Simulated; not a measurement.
Values are calculated unless marked as measured or tabulated.
The astatine ion At2+, configuration [Hg] 6p3 (the NIST ground configuration).

Code: a radial shooting solver on a logarithmic mesh with Libxc functionals. Model: scalar-relativistic Kohn-Sham, r2SCAN, spin-unpolarised, spherical densities, finite nucleus; meta-GGA in the generalised Kohn-Sham scheme; Fermi nuclear charge, rms radius 5.5391 fm.

Energy parts (Ry):
total: -45723.1419
kinetic: 52203.3213
electron-nucleus: -114422.7843
Hartree: 17318.4474
exchange-correlation: -822.1263

Orbitals (lengths in bohr, moments of r in powers of bohr):
orbital,occ.,eigenvalue (Ry),<1/r>
1s,2,-7055.242,107.2
2s,2,-1282.616,25.23
2p,6,-1091.208,21.86
3s,2,-314.9636,9.353
3p,6,-260.4378,8.381
3d,10,-207.1699,7.832
4s,2,-75.82961,4.038
4p,6,-57.89995,3.615
4d,10,-37.80870,3.256
4f,14,-15.86988,2.882
5s,2,-15.36444,1.733
5p,6,-10.20148,1.495
5d,10,-4.38939,1.175
6s,2,-2.77912,0.6815
6p,3,-1.70938,0.5406

The highest occupied level is 6p at -23.257 eV. For comparison, the ionisation energy in NIST's Atomic Spectra Database is 26.58 eV (semi-empirical). In exact Kohn-Sham theory the highest level is minus the ionisation energy, but local and semilocal functionals leave it too shallow, through self-interaction and a potential that decays too fast; potentials with the right tail come closer. The density falls to 0.001 e/bohr^3 at r = 4.02 bohr. Summed over all electrons, <r^2> = 54.41 bohr^2, which gives a Langevin (diamagnetic) susceptibility term of -43.1 x 10^-6 cm^3/mol. The electron density at the nucleus is 3.805e+06 e/bohr^3 (large components only).

Beside tabulated values, note that spin-unpolarised runs miss the spin-polarisation part of the exchange energy of open shells, and scalar-relativistic runs lack spin-orbit coupling.

Time and hardware: the calculation behind this needed 0.15 s on one thread (processor not recorded).
